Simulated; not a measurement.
Reactions of CH3Cl3Ti, SMILES `[CH3][Ti]([Cl])([Cl])[Cl]`.

Calculated with an electronic-structure code (gas phase, PBE0-D4/def2-TZVP geometries, no zero-point term in ΔE). CCSD(T)/CBS is the MP2 limit (def2-TZVPP, def2-QZVPP) plus CCSD(T) − MP2 in def2-TZVPP, frozen cores. This one scheme is used for every species. Functionals use def2-TZVPP. For Br, Ge, Ti outer-core shells are correlated without core-valence functions, which leaves a few kJ/mol of doubt a bond. Scalar relativity is left out up to krypton. One conformer a species, not always the lowest.

```json
{"reaction": "`[CH3][Ti]([Cl])([Cl])[Cl]` + CH₃SH → `C[S][Ti]([Cl])([Cl])[Cl]` + CH₄", "CCSD(T)/CBS(def2) (kcal/mol)": "-30.2"}
{"reaction": "`[CH3][Ti]([Cl])([Cl])[Cl]` + CH₃OH → `C[O][Ti]([Cl])([Cl])[Cl]` + CH₄", "CCSD(T)/CBS(def2) (kcal/mol)": "-42.1"}
{"reaction": "`[CH3][Ti]([Cl])([Cl])[Cl]` + H₂O → `[CH3][Ti]([OH])([Cl])[Cl]` + HCl", "CCSD(T)/CBS(def2) (kcal/mol)": "?"}
{"reaction": "`[CH3][Ti]([Cl])([Cl])[Cl]` + `[OH][GeH2][Br]` → `[CH3][Ti]([OH])([Cl])[Cl]` + `[Cl][GeH2][Br]`", "CCSD(T)/CBS(def2) (kcal/mol)": "-3.7"}
{"reaction": "`[CH3][Ti]([Cl])([Cl])[Cl]` + H₂S → `[SH][Ti]([Cl])([Cl])[Cl]` + CH₄", "CCSD(T)/CBS(def2) (kcal/mol)": "-27.4"}
```

Problem. Fill in the missing values. (Estimate.)

Solution. Computed: `[CH3][Ti]([Cl])([Cl])[Cl]` + H₂O → `[CH3][Ti]([OH])([Cl])[Cl]` + HCl: +6.0 kcal/mol.

Largest T1 diagnostic: 0.026, for `[SH][Ti]([Cl])([Cl])[Cl]`, so its coupled-cluster energy is less sure.

Wall-clock times of runs on species here (2 to 9 atoms): PBE0-D4/def2-TZVPP single point (13 runs), 0.2 to 8.6 s each; PBE0-D4/def2-TZVP relaxation (13 runs), 0.6 to 44 s each; MP2/def2-QZVPP single point (7 runs), 7.5 to 34 s each; PBE0-D4/def2-TZVP vibrational analysis (13 runs), 0.8 s to 3.7 min each. They ran on 2 to 8 threads of various AMD EPYC, Arm Neoverse and Intel Xeon processors (where recorded). Some hosts were shared, and the program was a development build.
